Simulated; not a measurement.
## Which is lower?

The two ends of one reaction step of CH₆FNSi, closed shell (PBE0-D4/def2-TZVP).

A:

```xyz
10
angstrom
Si -0.6846 0.6914 0.1204
F 1.8102 -0.9453 -1.5172
N 0.0488 0.8968 -1.2868
H 1.1777 -0.2071 -1.5377
H -1.7791 1.5536 0.6405
C -0.1744 -0.6963 1.2113
H -0.1850 1.6390 -1.9297
H 0.1775 -0.3196 2.1755
H 0.6269 -1.2490 0.7162
H -1.0179 -1.3636 1.4075
```

B:

Si1  (0.249, 0.613, 0.092)
F2  (1.840, 0.806, 0.246)
N3  (-0.260, 0.471, -1.525)
H4  (-0.133, -0.382, -2.045)
H5  (-0.346, 1.858, 0.635)
C6  (-0.197, -0.918, 1.035)
H7  (-0.291, 1.271, -2.134)
H8  (0.183, -0.867, 2.057)
H9  (0.236, -1.804, 0.564)
H10  (-1.281, -1.048, 1.074)
(Å)

Basis: def2-TZVPP; cores frozen in the correlated methods. B3LYP uses VWN-RPA correlation.

Question: Which structure is lower at CCSD(T), and by how much? (An estimate is asked for; the value comes from the calculation.)

Answer: Computed: B, by 3.209 eV (electronic energy, against the other). By their contacts, A is a complex of CH₅NSi ([CH3][SiH][NH]) + HF and B is CH₆FNSi ([CH3][SiH]([NH2])[F]).

All methods give the same order:

```json
{"method": "SPW92", "E(B) − E(A) (eV)": "-2.996"}
{"method": "PBE-D4", "E(B) − E(A) (eV)": "-2.910"}
{"method": "BLYP-D4", "E(B) − E(A) (eV)": "-2.871"}
{"method": "r2SCAN-D4", "E(B) − E(A) (eV)": "-3.198"}
{"method": "B97M-V", "E(B) − E(A) (eV)": "-3.269"}
{"method": "PBE0-D4", "E(B) − E(A) (eV)": "-3.176"}
{"method": "B3LYP-D4", "E(B) − E(A) (eV)": "-3.105"}
{"method": "r2SCAN0-D4", "E(B) − E(A) (eV)": "-3.351"}
{"method": "BHLYP-D4", "E(B) − E(A) (eV)": "-3.405"}
{"method": "CAM-B3LYP-D4", "E(B) − E(A) (eV)": "-3.257"}
{"method": "wB97X-V", "E(B) − E(A) (eV)": "-3.319"}
{"method": "wB97M-V", "E(B) − E(A) (eV)": "-3.258"}
{"method": "B2PLYP", "E(B) − E(A) (eV)": "-3.163"}
{"method": "PBE-QIDH", "E(B) − E(A) (eV)": "-3.327"}
{"method": "RPA on PBE", "E(B) − E(A) (eV)": "-3.124"}
{"method": "HF", "E(B) − E(A) (eV)": "-3.696"}
{"method": "MP2", "E(B) − E(A) (eV)": "-3.204"}
{"method": "CCSD", "E(B) − E(A) (eV)": "-3.312"}
{"method": "CCSD(T)", "E(B) − E(A) (eV)": "-3.209"}
```

No T1 diagnostic of these runs exceeds 0.015.

Labels in which every atom is bracketed show which atoms are joined, not bond orders.

For scale, one of the runs: CCSD(T)/def2-TZVPP, 219 basis functions, launched by `dft run in.yaml --threads 4 --pin off --events-out ev --progress --plain --max-ram 9574MiB`. Time: 69 s of wall clock on 4 CPU threads of an Arm Neoverse V1; the host was shared. Peak host memory: 3.4 GiB.
